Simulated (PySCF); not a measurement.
**Finite-field polarisability of Ru²⁺ (ruthenium, charge +2)**

[Kr] 4d6, high-spin 5D determinant. Computed with PySCF 2.14 in x2c-TZVPPall with one added diffuse shell each of s, p, d, f type (9s7p7d3f1g, 95 functions), with the spin-free X2C one-electron Hamiltonian (Gaussian nucleus). Frozen: [Kr]. Energy changes in a uniform field (μhartree):

| axis | F (au) | HF | MP2 | CCSD | CCSD(T) |
| --- | --- | --- | --- | --- | --- |
| x | 0.0051 | -100.099 | -103.405 | -103.675 | -104.327 |
| x | 0.0102 | -400.503 | -413.745 | -414.824 | -417.436 |
| z | 0.0054 | -100.032 | -101.879 | -102.216 | -102.669 |
| z | 0.0108 | -400.261 | -407.661 | -409.012 | -410.825 |

By symmetry the remaining axis equals x.

Problem. Derive α along x at CCSD(T) from the two fields.

Solution. With ΔE = −αF²/2 − γF⁴/24, α = −(16 ΔE(F) − ΔE(2F))/(6F²) = 8.021 bohr³.

Problem. And the mean polarisability at each level?

Solution. The components xx, yy, zz at CCSD(T) are 8.021, 8.021, 7.041, the third axis being equal by symmetry to one of the two computed. Means: HF 7.418, MP2 7.629, CCSD 7.651, CCSD(T) 7.694 bohr³.
